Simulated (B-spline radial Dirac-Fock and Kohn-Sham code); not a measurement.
**Core and valence levels of Fr⁷⁸⁺**

System: the Fr⁷⁸⁺ ion in the configuration [He] 2s2 2p5; nuclear rms radius 5.6951 fm (A = 223).

Input file task.json (cfg lists n, l and occupation; rrms is the nuclear radius in fm):

```json
{"items": [{
  "Z": 87,
  "q": 78,
  "cfg": [[1, 0, 2], [2, 0, 2], [2, 1, 5]],
  "A": 223,
  "rrms": 5.6951,
  "do": ["binding"]
}]}
```

Run with: `python xray_run.py task.json out`

The computed values come from a radial B-spline solver: ΔSCF Dirac-Fock with Breit, self-energy and vacuum polarisation, finite nucleus, configuration average. Correlation and solid-state effects are left out. Energies are counted from the vacuum level.

All terms are in eV, carry their sign (relaxation lowers the binding energy) and add up to the binding energy; ⟨r⟩ is the mean radius of the orbital in the initial state.

```tsv
subshell	−ε (Koopmans)	relaxation	Breit	QED	binding energy	⟨r⟩ (bohr)
1s	110153.1	-23.31	-364.55	-211.80	109553.5	0.015
2s	26393.1	-2.57	-42.84	-35.62	26312.1	0.060
2p	23808.7	-3.16	-48.09	-4.36	23753.1	0.058
```

For the deepest level, K (1s), the Breit terms make up -0.333 % of the binding energy, QED -0.193 % and orbital relaxation -0.021 %.

Going to the tabulated ground configuration of the next ion removes an electron from L2,3 (2p), computed at 23753.1 eV. NIST lists 22730 ± 120 eV as the ionisation energy of this species (theoretical), -1023.10 eV from the computed value. Where a p, d or f shell is open in either ion the computed value averages over both j values and all terms, while the table refers to the lowest levels; that difference holds spin-orbit splitting (largest in heavy or highly charged ions), term energies where several electrons share open shells, and correlation, and it can reach 10 % or more.
